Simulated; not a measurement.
Trial structure: Ge3H7 (intended: SMILES [GeH2][GeH2][GeH3]), reference geometry (rough xTB geometry).

```xyz
10

Ge     2.3484     0.5473     0.4507
Ge     0.2955    -0.6442    -0.2512
Ge    -1.8501     0.1803     0.4276
H      3.4264    -0.1561    -0.4430
H      2.2862     1.8439    -0.4349
H      0.2831    -0.8387    -1.7722
H      0.3724    -2.1030     0.1973
H     -2.9413    -0.8517     0.3795
H     -2.3520     1.3291    -0.3980
H     -1.8688     0.6931     1.8441
```
Charge 0, spin multiplicity 2.

Q: What does the optimisation end at, by PBE0/def2-TZVP, unrestricted as run?

A: After 17 energy evaluations the energy has fallen by 0.374 eV and the intended bonds are there. The end point (C1): minimum.

Final geometry:
```xyz
10

Ge     2.1603     0.5758     0.1740
Ge     0.2493    -0.8322    -0.3186
Ge    -1.8010     0.2188     0.4375
H      3.5117    -0.0210    -0.2754
H      2.0226     2.0027    -0.3991
H      0.1573    -1.1219    -1.8327
H      0.4428    -2.1785     0.4031
H     -3.0136    -0.6719     0.1203
H     -1.9870     1.5738    -0.2643
H     -1.7426     0.4543     1.9552
```

At the end point <S²> = 0.75. Bonds are judged by distance (1.2 times the sum of covalent radii, 1.32 for bridging hydrogen, 1.5 where pieces are held stiffly; atoms across a flat four-ring of two O, N, S or halogen bridges, and doubly bridged s-block atoms, are not joined).

The first relaxation and Hessian took very roughly 18 core-minutes.
